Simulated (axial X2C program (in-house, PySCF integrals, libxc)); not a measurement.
Spin–orbit effects down a group: molecules with C, CCSD

Computed with an in-house relativistic program for diatomic molecules, spin-free (one-electron X2C) or two-component (2c: spin–orbit coupling with atomic mean-field Coulomb and Gaunt terms, which also bring small scalar terms), in Dyall basis sets with cores contracted in-house; open shells are unrestricted.

Basis sets: C dyall-v3z, Cs dyall-cv3z, Fr dyall-cv3z, K dyall-cv3z, Li dyall-cv3z, Na dyall-cv3z, Rb dyall-cv3z. Frozen shells (counts by l): LiC C 1s, Li 1s, 5 electrons correlated; NaC Na 1s, C 1s, 13 electrons correlated; KC K 2s1p, C 1s, 13 electrons correlated; RbC Rb 3s2p1d, C 1s, 13 electrons correlated; CsC Cs 4s3p2d, C 1s, 13 electrons correlated; FrC Fr 5s4p3d1f, C 1s, 13 electrons correlated. Coupled cluster in natural virtuals with an MP2 remainder. Where the outer core of a metal is frozen, bonds come out longer and ionisation energies lower. Frozen cores can differ along the series, which adds to the trend.

```
molecule   spin-free state  Re (Å)  ωe (cm⁻¹)  De (eV)  2c state  Re 2c (Å)  ωe 2c (cm⁻¹)  De 2c (eV)
     LiC  M_S = 3/2, Λ = 0   1.892      692.2     2.51   Ω = 3/2      1.892         692.2        2.51
     NaC  M_S = 3/2, Λ = 0   2.227      448.4     1.86   Ω = 3/2      2.227         448.1        1.85
      KC  M_S = 3/2, Λ = 0   2.538      363.9     1.97   Ω = 3/2      2.538         363.9        1.97
     RbC  M_S = 3/2, Λ = 0   2.653      327.2     1.96   Ω = 3/2      2.653         327.3        1.96
     CsC  M_S = 3/2, Λ = 0   2.760      306.6     2.11   Ω = 3/2      2.759         306.8        2.11
     FrC  M_S = 3/2, Λ = 0   2.821      299.1     1.92   Ω = 3/2      2.813         300.9        1.93
```

Work out the shifts from the spin-free to the two-component result.



```csv
molecule,2c state,ΔRe (Å),Δωe (cm⁻¹),ΔDe (eV)
LiC,Ω = 3/2,0.000,0.0,0.00
NaC,Ω = 3/2,0.000,-0.3,-0.01
KC,Ω = 3/2,0.000,0.0,0.00
RbC,Ω = 3/2,0.000,0.1,0.00
CsC,Ω = 3/2,-0.001,0.2,0.00
FrC,Ω = 3/2,-0.008,1.8,0.01
```

Shifts of one unit in the last digit are rounding.

Each entry is the lowest single determinant of a limited PBE0 search at one distance. De goes to single-determinant-based atoms at the same level (for ions the charge split of lowest energy) and is withheld (n/a) where an atom does not fit its ground term or J level. Main or longest-lived isotopes. One determinant is a doubtful description, or other states lie close, for LiC, NaC, KC, RbC, CsC, FrC; these need not be ground states, and all values refer to the states named. With several unpaired electrons the Ω given is that of one determinant, not necessarily of the lowest component. Some light 2c atoms are not at their ground J level, so De misses part of their lowering (0.04 eV or less).

Time and hardware: 12 timed runs behind this (inputs of 2 atoms) took 2.1 to 70 s of wall time each (median 35 s), on one thread of various AMD EPYC and Arm Neoverse processors (where recorded). Some hosts were shared with other jobs, which can slow a run.
